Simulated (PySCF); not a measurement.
H$_{4}$P$_{2}$, triplet, at a GFN2-xTB geometry (a higher spin typed on purpose: for a closed-shell molecule this is an excited state).

The PySCF input:
```python
from pyscf import gto, scf, mp

mol = gto.Mole()
mol.atom = '''
    P    -1.22513273   -0.18858373    0.40247436
    P     1.15923065    0.20673919   -0.32030056
    H    -1.60413451    1.03387345   -0.14579888
    H    -1.45834842   -0.84719140   -0.80534801
    H     1.54695439   -0.87997430    0.45161677
    H     2.50405968    0.42096026   -0.73307690
'''
mol.basis = 'def2-tzvpd'
mol.spin = 2
mol.verbose = 4
mol.build()

mf = scf.UHF(mol)
mf.kernel()

pt = mp.MP2(mf, frozen=10)
pt.kernel()
print('E(MP2) = %.10f' % pt.e_tot)
```

Problem. What does this run give for the nuclear repulsion energy, number of basis functions, SCF-reference <S^2>, total energy, SCF-reference HOMO energy?

Solution. 
| Property | Value |
|---|---|
| nuclear repulsion energy | 81.2788 Eh |
| number of basis functions | 122 |
| SCF-reference <S^2> | 2.059 |
| total energy | -684.0178 Eh |
| SCF-reference HOMO energy | -8.25 eV |

These values belong to the state on which the SCF converged, which isn't shown to be the lowest.
